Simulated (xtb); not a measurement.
xtb input:

```bash
xtb mol.xyz --gfn 1 --sp --chrg 0 --uhf 1
```
mol.xyz:
```
14

C      1.72104225    -0.66666999    -0.22919540
C      0.62178908     0.04381524    -0.24510990
C      0.62952120     1.54609760    -0.11275537
C     -0.73865400    -0.61958356    -0.40289185
C     -1.63665866    -0.46269615     0.82711021
H      1.99205635    -1.70828409    -0.30768596
H      0.11306222     2.00513414    -0.96085992
H      1.64569289     1.93321150    -0.07220185
H      0.10574416     1.86236273     0.79241806
H     -1.23486527    -0.17847762    -1.27466139
H     -0.60018017    -1.67959167    -0.62132999
H     -1.85686723     0.58494367     1.03587654
H     -1.15906580    -0.88910379     1.71107848
H     -2.58781625    -0.97597384     0.67441986
```

### Question
Which total energy does the run end on?

### Answer
-15.30812 Eh (GFN1-xTB).
